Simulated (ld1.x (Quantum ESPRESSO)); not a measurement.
## Building the TM potential for Zn (Z = 30) (LDA (PZ), scalar-relativistic).

ld1.x (Quantum ESPRESSO) 7.5 was run on this input:

```
&input
   title='Zn', zed=30., rel=1, dft='PZ', iswitch=3,
   config='[Ar] 3d10 4s0 4p0',
   nld=3, rlderiv=1.80, eminld=-4.0, emaxld=5.0, deld=0.02
 /
 &inputp
   pseudotype=2, tm=.true., lloc=1,
   nlcc=.false.,
   file_pseudopw='Zn.UPF', file_wfcaegen='ae.wfc', file_wfcncgen='nc.wfc', file_beta='beta', file_chi='chi'
 /
3
4S  1  0   0.00   0.00  1.45  1.45  0.0
3D  3  2  10.00   0.00  0.90  0.90  0.0
4P  2  1   0.00   0.00  1.65  1.65  0.0
 &test
   configts(1)='3d10 4s0 4p0'
 /
```

Command:

```bash
ld1.x < Zn.in > Zn.out
```

Resulting log (shortened: banner, matrices, multipoles, cross overlaps and the repeated all-electron block are left out):

```
Program LD1 v.7.5
     --------------------------- All-electron run ----------------------------

     Zn
     scalar relativistic calculation

     atomic number is 30.00
     dft =PZ   lsd =0 sic =0 latt =0  beta=0.20 tr2=1.0E-14
     Exchange-correlation= PZ
                           (   1   1   0   0   0   0   0)
     mesh =1201 r(mesh) =  99.36527 a.u. xmin = -7.00 dx = 0.01250
     1 Ry =  13.60569312 eV, c = 137.03599908

     n l     nl                  e(Ry)          e(Ha)          e(eV)
     1 0     1S 1( 2.00)      -700.3205      -350.1603     -9528.3462
     2 0     2S 1( 2.00)       -86.4919       -43.2460     -1176.7824
     2 1     2P 1( 6.00)       -75.2706       -37.6353     -1024.1087
     3 0     3S 1( 2.00)       -10.9954        -5.4977      -149.5998
     3 1     3P 1( 6.00)        -7.6627        -3.8314      -104.2570
     3 2     3D 1(10.00)        -2.2948        -1.1474       -31.2222
     4 0     4S 1( 0.00)        -1.7083        -0.8542       -23.2429
     4 1     4P 1( 0.00)        -1.1537        -0.5769       -15.6975

     final scf error:  3.7E-15 reached in  30 iterations

     Etot =   -3584.503714 Ry,   -1792.251857 Ha,  -48769.657528 eV

     Ekin =    3640.199429 Ry,    1820.099714 Ha,   49527.436334 eV
     Encl =   -8600.762565 Ry,   -4300.381283 Ha, -117019.336086 eV
     Eh   =    1512.662682 Ry,     756.331341 Ha,   20580.824256 eV
     Exc  =    -136.603260 Ry,     -68.301630 Ha,   -1858.582033 eV

     normalization and overlap integrals

     s(1S/1S) =  1.000000  <r> =   0.0504  <r2> =    0.0034  r(max) =   0.0329
     s(2S/2S) =  1.000000  <r> =   0.2266  <r2> =    0.0606  r(max) =   0.1894
     s(2P/2P) =  1.000000  <r> =   0.1984  <r2> =    0.0483  r(max) =   0.1513
     s(3S/3S) =  1.000000  <r> =   0.6830  <r2> =    0.5395  r(max) =   0.5908
     s(3P/3P) =  1.000000  <r> =   0.7147  <r2> =    0.6040  r(max) =   0.5908
     s(3D/3D) =  1.000000  <r> =   0.8800  <r2> =    1.0190  r(max) =   0.5620
     s(4S/4S) =  1.000000  <r> =   2.1898  <r2> =    5.4565  r(max) =   1.8895
     s(4P/4P) =  1.000000  <r> =   2.6545  <r2> =    8.0701  r(max) =   2.2508

     ------------------------ End of All-electron run ------------------------

     --------------------- Generating NC pseudopotential ---------------------

      Generating local pot.: lloc=1, matching radius rcloc =   1.6500

      Wfc   4S  rcut= 1.453  Using Troullier-Martins method

      Wfc   3D  rcut= 0.904  Using Troullier-Martins method

     ------------------- End of pseudopotential generation -------------------

     Computing logarithmic derivative in   1.80863
     Computing logarithmic derivative in   1.80863
     Computing the partial wave expansion
     R is outside the sphere for l=    0 j= 0.00
       no projector for channel:   1
     R is outside the sphere for l=    2 j= 0.00

     ---------------------- Testing the pseudopotential ----------------------

     Zn
     scalar relativistic calculation

     atomic number is 30.00   valence charge is 12.00
     dft =PZ   lsd =0 sic =0 latt =0  beta=0.20 tr2=1.0E-14
     mesh =1201 r(mesh) =  99.36527 xmin = -7.00 dx = 0.01250

     n l     nl             e AE (Ry)        e PS (Ry)    De AE-PS (Ry)
     3 2     3D   1(10.00)       -2.29479       -2.29479        0.00000
     1 0     4S   1( 0.00)       -1.70832       -1.70832       -0.00000
     2 1     4P   1( 0.00)       -1.15374       -1.15373       -0.00001

     eps = 8.3E-16  iter =  7

     Etot =   -3584.503714 Ry,   -1792.251857 Ha,  -48769.657528 eV
     Etotps =  -122.881197 Ry,     -61.440598 Ha,   -1671.883852 eV

     Ekin =     200.989961 Ry,     100.494981 Ha,    2734.607733 eV
     Encl =    -245.484331 Ry,    -122.742166 Ha,   -3339.984477 eV
     Ehrt =     105.291880 Ry,      52.645940 Ha,    1432.569013 eV
     Ecxc =     -16.983955 Ry,      -8.491978 Ha,    -231.078480 eV
     Epseu=    -166.694752 Ry,     -83.347376 Ha,   -2267.997641 eV

     ---------------------- End of pseudopotential test ----------------------
```

Generation and configuration tests took about 3.6 s on one core of a shared server CPU.
